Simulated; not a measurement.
`S=C[SiH2]Br` + H₂O → `O[SiH2]C=S` + HBr  (formal hydrolysis of the Si–Br bond)

Isolated molecules relaxed with PBE0-D4/def2-TZVP; ΔE leaves out vibrations. CBS: MP2 limit from def2 TZ/QZ plus the TZ coupled-cluster correction, frozen cores. This one scheme is used for every species. Functionals use def2-TZVPP. For Br outer-core shells are correlated without core-valence functions, which leaves a few kJ/mol of doubt a bond. Scalar relativity is left out up to krypton. One conformer a species, not always the lowest.

CCSD(T)/CBS gives 0.0 kJ/mol.

Problem. Another level gave -10.7 kJ/mol. Which?
A. PBE/def2-TZVPP
B. CCSD(T)/def2-TZVPP
C. HF/def2-TZVPP
D. CAM-B3LYP/def2-TZVPP

Solution. C. HF/def2-TZVPP -10.7, CCSD(T)/def2-TZVPP -6.6, PBE -1.9, CAM-B3LYP -15.7 kJ/mol.

Largest T1 diagnostic among the species: 0.015.

Leaving LDA and LC-ωPBE aside and taking each functional with its dispersion term where it has one, the values, not all of them listed here, spread over 14.6 kJ/mol, from CAM-B3LYP-D4 to HSE06-D4. LDA lies −11.1 kJ/mol from PBE without D4. In def2-TZVPP, CCSD(T) changes the Hartree–Fock value by +4.0 kJ/mol (the triples alone add +0.8 kJ/mol) and MP2 changes it by +9.6 kJ/mol. At CCSD(T), def2-SVP lies −8.1 kJ/mol from the extrapolated value and def2-TZVPP −6.6 kJ/mol.

CCSD(T)/CBS has its own doubt, a few kJ/mol and more with outer-core shells, so smaller differences from it don't rank the levels.

Wall-clock times of runs on species here (2 to 8 atoms): CCSD(T)/def2-SVP single point (4 runs), 0.15 to 6 s each; CAM-B3LYP-D4/def2-TZVPP single point (4 runs), 0.25 to 6 s each; PBE0-D4/def2-TZVP relaxation (4 runs), 0.8 to 42 s each; PBE0-D4/def2-TZVP vibrational analysis (4 runs), 0.8 s to 3 min each. They ran on 2 threads of AMD EPYC 7R13 or Arm Neoverse V1 (where recorded). Some hosts were shared with other jobs. The program was a development build.
